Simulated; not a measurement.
Reactions of CH₆B₂S (`BCBS`).

Program: an electronic-structure code. Geometries: PBE0-D4/def2-TZVP. ΔE: electronic, gas phase. CBS: MP2 limit from def2 TZ/QZ plus the TZ coupled-cluster correction, frozen cores. This one scheme is used for every species, atoms too. DFT in def2-TZVPP. Open shells (•) are unrestricted, without spin–orbit coupling. Spin–orbit coupling would lower the free atoms: a little for B, C, S. Bonds to Ge are less sure, by a few kJ/mol each and by 10 to 20 or more in all where they break to atoms, as the def2 sets lack core-valence functions. Scalar relativity is left out up to krypton. Each species was taken in one conformer, which may not be the lowest.

```csv
reaction,HF/CBS(def2) (kJ/mol),r2SCAN-D4 (kJ/mol),CCSD(T)/CBS(def2) (kJ/mol)
`BCBS` + SiH₄ → `[SiH3]CBS` + BH₃,12,20,13
`BCBS` + H₂O → `BCBO` + H₂S,-64,-45,-43
`BCBS` + `C[CH2][Al]([CH3])[OH]` → `BCBCC` + `[CH3][Al]([OH])[SH]`,-56,-39,-40
`BCBS` + NH₃ → `BCBN` + H₂S,-52,-41,-42
`BCBS` + silanol → `BCO[SiH3]` + `BS`,98,119,119
`BCBS` → `BSBC`,-60,-56,-57
`BCBS` + H₂ → `BCB` + H₂S,46,88,79
`BCBS` + `[AlH2][GeH3]` → `B[CH2][AlH][GeH3]` + `BS`,-13,-25,-25
`BCBS` → 2 B• + C• + 6 H• + S•,2787,3620,3566
`BCBS` + `N[SiH](O)F` → `O[SiH](F)NBS` + `BC`,-100,-88,-88
```

Largest T1 diagnostic: 0.015, for `BS`.

Wall-clock times of runs on species here (2 to 15 atoms): PBE0-D4/def2-TZVPP single point (23 runs), 0.05 to 9.6 s each; PBE0-D4/def2-TZVP vibrational analysis (21 runs), 0.15 s to 5.5 min each. They ran on 2 to 4 threads of various AMD EPYC, Arm Neoverse and Intel Xeon processors (where recorded). Some hosts were shared, so the times are rough. The program was a development build.
